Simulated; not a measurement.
Reactions of C₂H₅ClSi₂ (`[SiH3]C#C[SiH2]Cl`).

Calculated with an electronic-structure code (gas phase, PBE0-D4/def2-TZVP geometries, no zero-point term in ΔE). CCSD(T)/CBS is the MP2 limit (def2-TZVPP, def2-QZVPP) plus CCSD(T) − MP2 in def2-TZVPP, frozen cores. This one scheme is used for every species. DFT in def2-TZVPP. B3LYP here is the variant with VWN-RPA as its local correlation; programs differ in this. Elements past krypton have def2 core potentials. For Br, In outer-core shells are correlated without core-valence functions, which leaves a few kJ/mol of doubt a bond. Scalar relativity is left out up to krypton. Each species was taken in one conformer, which may not be the lowest.

```
                                                                              reaction  CCSD(T)/CBS(def2) (eV)
     `[SiH3]C#C[SiH2]Cl` + `O[SiH2]OC[SiH3]` → `[SiH3]CO[SiH2]Cl` + `O[SiH2]C#C[SiH3]`                       ?
                   `[SiH3]C#C[SiH2]Cl` + `S=CB(S)Cl` → `Cl[SiH2]C#C[SiH2]Cl` + `S=CBS`                   -0.22
`[SiH3]C#C[SiH2]Cl` + `C[O][In]([OH])[Br]` → `O[SiH2]C#C[SiH3]` + `C[O][In]([Cl])[Br]`                   -0.85
     `[SiH3]C#C[SiH2]Cl` + `S[Si](Cl)(Cl)Cl` → `Cl[SiH2]S[Si](Cl)(Cl)Cl` + `C#C[SiH3]`                   -0.31
```

(1) Fill in the missing values. (Best estimate.)

Largest T1 diagnostic: 0.017, for `S=CBS`.

## Answers

(1) Computed: `[SiH3]C#C[SiH2]Cl` + `O[SiH2]OC[SiH3]` → `[SiH3]CO[SiH2]Cl` + `O[SiH2]C#C[SiH3]`: -0.05 eV.

Wall-clock times of runs on species here: PBE0-D4/def2-TZVP vibrational analysis (7 runs), 29 s to 5.9 min each. They ran on 2 to 4 threads of various AMD EPYC and Arm Neoverse processors (where recorded), plus one NVIDIA H100 GPU for one of the runs. Some shared hosts and GPUs; development build.
